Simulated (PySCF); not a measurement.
Input of a run (PBE0-D3(BJ)/def2-SVP geometry optimisation, gas phase, def2 core potentials past Kr (PySCF 2.14.0)), started from GFN2-xTB:
```
{"job": {"xc": "PBE0", "basis": "def2-SVP", "d3": "d3bj", "grid": 1, "maxiter": 30, "shake": 0.01, "kind": "geom"}, "charge": 0, "multiplicity": 1}
C     -1.277980     0.271010    -1.047960
C     -0.927960    -0.312570     0.291100
C      0.434900    -0.953890     0.245620
In     2.030070     0.641330    -0.098900
H     -0.569370     1.059060    -1.341010
H     -2.287900     0.760630    -1.012900
H     -1.294650    -0.470490    -1.827710
H     -0.921120     0.486940     1.049630
H     -1.676970    -1.046270     0.595400
H      0.521450    -1.691990    -0.539530
H      0.661800    -1.465570     1.205980
H      3.613420     0.389820    -0.739050
H      1.700120     2.315100     0.347750
```

Output (energies in Eh, forces in Eh/bohr):
```
step   0  E = -309.59121219  max force = 0.025481
step   1  E = -309.59633703  max force = 0.004633
step   2  E = -309.59643267  max force = 0.001148
step   3  E = -309.59645489  max force = 0.000472
step   4  E = -309.59647524  max force = 0.000533
step   5  E = -309.59648361  max force = 0.000353
optimisation converged
```

Task: Summarise the run.

Result: The energy falls by 0.143 eV over 6 energy and gradient evaluations, the largest force component goes from 0.0255 to 3.5e-04 Eh/bohr, and the atoms move by 0.112 Å rms after alignment. The bond that changes most is C3–In4 (ends: chain CH2 carbon; indium bonded to C and 2 H), which shortens by 0.102 Å. Bonds longer at the end by more than 0.005 Å: 7 of 12; shorter: 4. Among the angles that change most is H12–In4–H13, from 113.8° to 119.1°. The energy never rose by more than 1e-6 Eh on the way. The first step brought 97 % of the lowering.

Task: What are the final bond lengths?

Result: C1–C2 1.521 Å, C2–C3 1.524 Å, C3–In4 2.180 Å, C1–H5 1.105 Å, C1–H6 1.101 Å, C1–H7 1.102 Å, C2–H8 1.104 Å, C2–H9 1.106 Å, C3–H10 1.103 Å, C3–H11 1.105 Å, In4–H12 1.740 Å, In4–H13 1.742 Å. Numbering counts from 1 in the input's order; the species is `CC[CH2][InH2]`.

The run used 113 basis functions and 37 SCF cycles in all. The run took 23 s wall on one thread, Intel Xeon 6975P-C (x86_64), shared host with 32 logical CPUs at a one-minute load of 6.2, and the process peaked at 0.48 GiB of memory.

No frequency check. The numbers are those of one conformer.

Conformer computed: `[CH3:1][CH2:2][CH2:3][InH2:4]`: C1–C2–C3–In4 62°.
